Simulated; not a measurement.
Relaxation of C$_{2}$H$_{7}$AlFNO$_{2}$ (14 atoms, charge 0, multiplicity 1), to a largest force component of 0.015 eV/Å in at most 40 steps.

Method: RKS BLYP-D4/def2-SVP.

```xyz
14
Properties=species:S:1:pos:R:3:forces:R:3
C -1.881 0.704 -0.426 -2.95 3.01 -0.24
O -0.726 0.211 -0.936 0.84 -0.72 -0.44
C 0.004 -0.352 0.102 3.14 0.13 1.60
N -0.080 -1.790 0.137 -3.90 -1.31 0.02
Al 1.962 0.044 -0.269 1.98 0.46 -0.58
O 3.150 -1.365 -0.485 -1.31 1.83 0.71
F 2.565 1.726 -0.366 -0.79 -2.21 0.11
H -1.692 1.639 0.215 -0.20 -0.78 -0.19
H -2.521 -0.003 0.144 0.14 -0.24 0.14
H -2.535 1.107 -1.271 0.49 -0.47 0.48
H -0.191 0.085 1.143 -0.49 0.33 -0.84
H 0.379 -2.177 0.984 -0.17 0.22 -0.17
H -1.215 -1.968 0.299 3.06 -0.12 -0.29
H 3.451 -1.581 0.427 0.16 -0.14 -0.31
```

Question: Where does it end, and by what steps?

Answer: It did not converge within its limit. After 39 steps the energy has fallen by 2.800 eV; H13 moved furthest, 2.45 Å. Parted: O2–C3. Joined: O2–Al5.

| step | energy less start (eV) | largest force component (eV/Å) | accepted |
| --- | --- | --- | --- |
| 0 | 0.0000 | 3.901 | yes |
| 2 | -0.9990 | 1.310 | yes |
| 4 | -1.1680 | 0.682 | yes |
| 6 | -1.2175 | 2.781 | no |
| 8 | -1.3570 | 0.449 | yes |
| 10 | -1.4423 | 0.819 | yes |
| 12 | -1.5202 | 0.628 | yes |
| 14 | -1.6254 | 0.293 | yes |
| 16 | -1.7884 | 0.504 | yes |
| 18 | -2.0209 | 0.917 | yes |
| 20 | -2.3291 | 2.456 | yes |
| 22 | -2.5262 | 0.773 | yes |
| 24 | -2.6378 | 0.852 | yes |
| 26 | -2.7322 | 0.544 | yes |
| 28 | -2.7558 | 0.187 | yes |
| 30 | -2.7651 | 0.122 | yes |
| 32 | -2.7717 | 0.182 | yes |
| 34 | -2.7795 | 0.237 | yes |
| 36 | -2.7901 | 0.186 | yes |
| 38 | -2.7983 | 0.065 | yes |
| 39 | -2.8004 | 0.151 | yes |

```xyz
14
Properties=species:S:1:pos:R:3
C -1.351 1.174 -1.545
O -0.580 1.108 -0.373
C 0.273 -0.745 1.784
N 0.334 -2.035 1.599
Al 0.858 0.239 0.070
O 1.145 -1.309 -0.777
F 2.264 1.156 0.303
H -2.290 1.749 -1.359
H -1.655 0.163 -1.931
H -0.814 1.692 -2.386
H -0.154 -0.435 2.759
H 0.717 -2.291 0.644
H 0.013 -2.750 2.270
H 1.911 -1.437 -1.359
```

Time of the run: 65 s on 2 threads of Intel(R) Xeon(R) 6975P-C (Granite Rapids), on a shared host, peak memory 0.21 GiB.
